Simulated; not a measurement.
Results of a calculation; reference values are marked as such.
Dispersion coefficients C6 (hartree bohr^6) between ground-configuration atoms and ions, from the Casimir-Polder integral (3/pi) of alpha_A(iw) alpha_B(iw). Code: a radial shooting solver on a logarithmic mesh with Libxc functionals. Model: scalar-relativistic Kohn-Sham, exchange-only LDA, spin-polarised, spherical densities, finite nucleus; open shells are filled with parallel spins first (spin-orbit coupling, left out, can overturn this in heavy ions); Fermi nuclear charge, rms radius of each element as measured or else 0.836 A^(1/3) + 0.57 fm. Response by self-consistent Sternheimer equations with the Hartree and adiabatic exchange-only LDA kernel, the relativistic mass of each level held fixed and spin-orbit coupling left out.

\begin{tabular}{lrrrrrrr}
C6 & Te & Te+ & Te2+ & Te3+ & Te4+ & Te5+ & Te6+ \\ \hline
Te & 499.6 &  &  &  &  &  &  \\
Te+ & 312.0 & 199.9 &  &  &  &  &  \\
Te2+ & 217.9 & 141.7 & 101.3 &  &  &  &  \\
Te3+ & 157.7 & 103.5 & 74.51 & 55.11 &  &  &  \\
Te4+ & 116.4 & 76.91 & 55.62 & 41.32 & 31.11 &  &  \\
Te5+ & 77.25 & 51.57 & 37.61 & 28.15 & 21.33 & 14.80 &  \\
Te6+ & 30.81 & 21.89 & 16.65 & 12.90 & 10.05 & 7.296 & 4.224 \\
\end{tabular}

Static polarisabilities (bohr^3): Te ([Kr] 4d10 5s2 5p4) 44.70, Te+ ([Kr] 4d10 5s2 5p3) 23.28, Te2+ ([Kr] 4d10 5s2 5p2) 14.99, Te3+ ([Kr] 4d10 5s2 5p1) 10.35, Te4+ ([Kr] 4d10 5s2) 7.465, Te5+ ([Kr] 4d10 5s1) 4.782, Te6+ ([Kr] 4d10) 1.365. The combination rule 2 Ca Cb / ((alpha_b/alpha_a) Ca + (alpha_a/alpha_b) Cb) gives 155.7 for Te-Te3+, against 157.7 from the integral.

Timing: 7 timed runs behind this took 1.1 to 1.6 s of wall time each (median 1.4 s), on one thread (processor not recorded).
